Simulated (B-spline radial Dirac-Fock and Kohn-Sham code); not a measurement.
**Form factor and incoherent scattering function of Ac⁷⁷⁺**

System: actinium as Ac⁷⁷⁺, configuration [Ne] 3s2.

Model: relativistic Hartree-Fock (Dirac-Fock) wave functions, averaged over the configuration. Program: a radial atomic solver. f₀ is the Fourier transform of the spherical electron density, S the Waller-Hartree incoherent function, and s = sin θ/λ.

```csv
s (Å⁻¹),f₀,S
0,12.000,0.000
0.07,11.997,0.005
0.08,11.996,0.006
0.1,11.994,0.009
0.13,11.990,0.016
0.16,11.985,0.024
0.19,11.979,0.034
0.24,11.967,0.054
0.3,11.949,0.084
0.37,11.922,0.126
0.45,11.886,0.185
0.56,11.824,0.283
0.69,11.735,0.421
0.85,11.603,0.621
1.06,11.395,0.922
1.31,11.104,1.318
1.61,10.703,1.817
2,10.126,2.452
2.47,9.393,3.150
3.05,8.502,3.901
3.77,7.489,4.727
4.66,6.415,5.678
5.76,5.308,6.746
```

f₀ starts at the number of electrons, 12, and has fallen to half at s ≈ 5.07 Å⁻¹. The sum of ⟨r²⟩ over the electrons is 0.07737 bohr².

Values without a named source are computed, but for edge energies of neutral atoms, which are taken from tables.
